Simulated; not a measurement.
A set of 12 reactions (ligand exchange), with CCSD(T)/CBS values in kJ/mol:

```
                                                                                   reaction      ΔE
                     `O[SiH2][SiH3]` + `[NH2][AlH][OH]` → `[OH][AlH][NH][SiH3]` + `O[SiH3]`   -59.1
                                             `[OH][AlH][I]` + `FBS` → `[OH][AlH][S]BF` + HI    31.4
                                        `O[SiH2]BO[SiH3]` + `BN` → `BN[SiH2]O` + `BO[SiH3]`   -91.3
                              `C[Si](F)(F)[O][AlH2]` + HCl → `C[Si](F)(F)Cl` + `[OH][AlH2]`    41.8
                                     `CO[SiH2]P` + `[OH][AlH2]` → `[AlH2][O]P` + `CO[SiH3]`    35.2
                                                          `BC#CN` + `OCS` → `BSCO` + `C#CN`   -30.0
                        `C=C(N)[SiH2][SiH3]` + `NC(=O)S` → `O=C(S)N[SiH3]` + `C=C(N)[SiH3]`   -52.4
                     `F[SiH2]C[SiH](F)F` + `[SH][GeH3]` → `F[SiH](F)[S][GeH3]` + `C[SiH2]F`   -57.2
                                                 `CO[SiH2]P` + `CCO` → `CCO[SiH2]P` + CH₃OH    -1.2
                                                 `CC(C)[Si]Cl` + CH₃OH → `CO[Si]Cl` + `CCC`  -169.8
                         `F[SiH](Cl)[SiH2][SiH3]` + `CSS` → `CSS[SiH2][SiH3]` + `F[SiH2]Cl`   -61.2
`[SiH3][SiH2][GeH2][GeH2][SiH2][GeH3]` + PH₃ → `[SiH3]P` + `[SiH3][GeH2][GeH2][SiH2][GeH3]`    -8.2
```

Calculated with an electronic-structure code (gas phase, PBE0-D4/def2-TZVP geometries, no zero-point term in ΔE). CCSD(T)/CBS adds triple-zeta CCSD(T) − MP2 to the extrapolated MP2 energy (def2 sets, frozen cores). This one scheme is used for every species. Functionals use def2-TZVPP. B3LYP here is the variant with VWN-RPA as its local correlation; programs differ in this. def2 core potentials past Kr. For Ge, I outer-core shells are correlated without core-valence functions, which leaves a few kJ/mol of doubt a bond. Scalar relativity is left out up to krypton. One conformer a species, not always the lowest. Close contacts that the SMILES don't draw, and that count in the energies: F···Al 2.04 Å in `[OH][AlH][S]BF`.

**Question.** Give the mean, mean absolute and largest difference (level minus CCSD(T)/CBS, kJ/mol) for: PBE-D4, B3LYP-D4, B2PLYP, r2SCAN, B3LYP, HF/def2-TZVPP, MP2/def2-TZVPP, SCS-MP2/def2-TZVPP, CCSD/def2-TZVPP, HF/def2-QZVPP, MP2/def2-QZVPP, SCS-MP2/def2-QZVPP, MP2/CBS(def2), CCSD/CBS(def2). (Best estimate.)

**Answer.** The calculation gave: 
```
             level  mean  mean absolute  largest
            PBE-D4   8.3           11.2     22.8
          B3LYP-D4   2.1            4.9     16.4
            B2PLYP  -1.0            4.4    -13.5
            r2SCAN   2.7            6.2     15.6
             B3LYP   1.6            7.9     19.3
     HF/def2-TZVPP  -4.1           14.5    -33.6
    MP2/def2-TZVPP  -3.8            4.0    -10.1
SCS-MP2/def2-TZVPP  -4.4            5.4    -12.2
   CCSD/def2-TZVPP   0.3            2.9      6.3
     HF/def2-QZVPP  -4.7           15.3    -36.3
    MP2/def2-QZVPP  -4.2            4.5    -10.5
SCS-MP2/def2-QZVPP  -4.8            5.5    -11.3
     MP2/CBS(def2)  -4.2            5.0    -11.4
    CCSD/CBS(def2)  -0.1            2.1     -4.6
```

The largest T1 diagnostic in the set is 0.015, for `BC#CN` (customary mark 0.02).

CCSD(T)/CBS is a level of theory with its own doubt, and the functionals carry their triple-zeta basis error, so these figures describe this set and don't rank the functionals.

Wall times of runs on species here (2 to 20 atoms): PBE-D4/def2-TZVPP single point (45 runs), 0.25 to 4.1 s each on 2 to 6 threads, plus one NVIDIA H100 GPU for 2 of the runs; PBE0-D4/def2-TZVPP single point (45 runs), 0.2 to 6.5 s each on 2 to 6 threads, plus one NVIDIA H100 GPU for 2 of the runs; MP2/def2-QZVPP single point (34 runs), 4.2 to 42 s each on 2 to 6 threads, plus one NVIDIA H100 GPU for 2 of the runs; PBE0-D4/def2-TZVP relaxation (45 runs), 0.65 s to 1.8 min each on 2 to 6 threads, plus one NVIDIA H100 GPU for 2 of the runs; CCSD(T)/def2-TZVPP single point (45 runs), 0.25 s to 16 min each on 2 to 6 threads, plus one NVIDIA H100 GPU for 4 of the runs; PBE0-D4/def2-TZVP vibrational analysis (35 runs), 1.5 s to 3.7 min each on 2 to 4 threads. They ran on various AMD EPYC, Arm Neoverse and Intel Xeon processors (where recorded). Some hosts and some GPUs were shared, so the times are rough. The program was a development build.
